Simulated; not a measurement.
Cd+, 47 electrons, occupied as [Kr] 4d9.75 5s1 5d0.25 (fractional occupations, a model configuration).

Method: scalar-relativistic Kohn-Sham, XLYP, spin-polarised, spherical densities, finite nucleus; open shells are filled with parallel spins first (spin-orbit coupling, left out, can overturn this in heavy ions); Fermi nuclear charge, rms radius 4.6087 fm; computed with a radial shooting solver on a logarithmic mesh with Libxc functionals.

Energy parts (hartree):
part                        energy
total                  -5595.13957
kinetic                 5822.21263
electron-nucleus      -13507.58169
Hartree                 2245.32383
exchange-correlation    -155.09434

Orbitals (lengths in bohr, moments of r in powers of bohr):
| orbital | occ. | eigenvalue (hartree) | <r^4> |
|---|---|---|---|
| 1s up | 1 | -975.4244 | 4.063e-06 |
| 1s down | 1 | -975.4233 | 4.063e-06 |
| 2s up | 1 | -145.1694 | 0.0007171 |
| 2s down | 1 | -145.1671 | 0.0007170 |
| 2p up | 3 | -130.3153 | 0.0005145 |
| 2p down | 3 | -130.3134 | 0.0005145 |
| 3s up | 1 | -27.38578 | 0.03303 |
| 3s down | 1 | -27.38388 | 0.03302 |
| 3p up | 3 | -22.51369 | 0.03520 |
| 3p down | 3 | -22.51164 | 0.03519 |
| 3d up | 5 | -14.88475 | 0.03314 |
| 3d down | 5 | -14.88223 | 0.03313 |
| 4s up | 1 | -4.30737 | 1.148 |
| 4s down | 1 | -4.29837 | 1.145 |
| 4p up | 3 | -2.87448 | 1.750 |
| 4p down | 3 | -2.86472 | 1.739 |
| 4d up | 5 | -0.83649 | 7.356 |
| 4d down | 4.75 | -0.82208 | 7.208 |
| 5s up | 1 | -0.54358 | 89.66 |
| 5s down | 0 | -0.51979 | 94.65 |
| 5d up | 0.25 | -0.11707 | 3483 |

The highest occupied level is 5d up at -3.186 eV. The configuration is held as typed, so some empty levels lie below it. Summed over all electrons, <r^2> = 48.47 bohr^2, which gives a Langevin (diamagnetic) susceptibility term of -38.4 x 10^-6 cm^3/mol. The electron density at the nucleus is 1.638e+05 e/bohr^3 (large components only).

Run on one thread of a shared host, so times are rough (Arm Neoverse V2): 0.25 s of CPU time, 0.25 s wall, 19 iterations on 2314 mesh points.
